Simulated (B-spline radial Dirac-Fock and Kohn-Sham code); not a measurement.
# Es: scattering cross sections and density moments

System: the Es atom, configuration 1s2 2s2 2p6 3s2 3p6 3d10 4s2 4p6 4d10 4f14 5s2 5p6 5d10 5f12 6s2 6p6 7s1 (an excited configuration).

The computed values come from a radial atomic solver: Dirac-Fock densities.

```
Sum of ⟨r⟩                          : 57.23 bohr
Sum of ⟨r²⟩                         : 85.47 bohr²
Sum of ⟨1/r⟩                        : 902.71 per bohr
Langevin diamagnetic susceptibility : -67.7 × 10⁻⁶ cm³/mol
Lamb shielding (α²/3)Σ⟨1/r⟩         : 16020 ppm
```

Coherent scattering is the Thomson cross section weighted by f₀², without anomalous dispersion; incoherent scattering is Klein-Nishina weighted by S. The Lamb formula is the non-relativistic shielding expression. Electron correlation is left out.

| hν (keV) | coherent (b) | incoherent (b) | incoherent per electron (b) |
| --- | --- | --- | --- |
| 1 | 6286 | 1.445 | 0.0146 |
| 5 | 4173 | 10.13 | 0.102 |
| 20 | 1273 | 27.47 | 0.278 |
| 30 | 755.1 | 32.64 | 0.330 |
| 50 | 367.2 | 37.82 | 0.382 |
| 200 | 36.86 | 36.67 | 0.370 |
| 500 | 6.935 | 27.73 | 0.280 |
| 1000 | 1.852 | 20.63 | 0.208 |

Incoherent scattering overtakes coherent scattering between 200 and 500 keV.
